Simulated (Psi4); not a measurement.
C₄H₅ (SMILES [CH]=C1CC1), doublet (typed; the unrestricted solution is spin-contaminated), at a GFN2-xTB geometry.

Psi4 was given this input:
```
memory 2 GB

molecule {
0 2
C    -0.00416143    0.00641022    0.41862519
C    -0.00209261   -0.80382943   -0.82333579
C     0.01842575    0.69136568   -0.93155815
C    -0.01651474    0.03981632    1.67974132
H    -0.91334012   -1.32667342   -1.07822748
H     0.90024908   -1.35023006   -1.05983839
H     0.93730161    1.18394500   -1.21299360
H    -0.88145279    1.20756873   -1.23143505
H    -0.01669960    0.68281303    2.52165902
}

set {
  basis 3-21g
  reference uhf
}

energy('ccsd')
print_variables()
```

### Question
What is the computed total energy (Psi4 with CCSD/3-21G)?

### Answer
-153.7545 Eh

### Question
What is the computed MP2 correlation energy (CCSD/3-21G)?

### Answer
-0.3288 Eh

### Question
Give the nuclear repulsion energy at the level CCSD/3-21G.

### Answer
102.7324 Eh

These values belong to the state on which the SCF converged, which isn't shown to be the lowest.

### Question
Roughly what does it cost on one core?

### Answer
about 18 core-seconds (a rough figure).
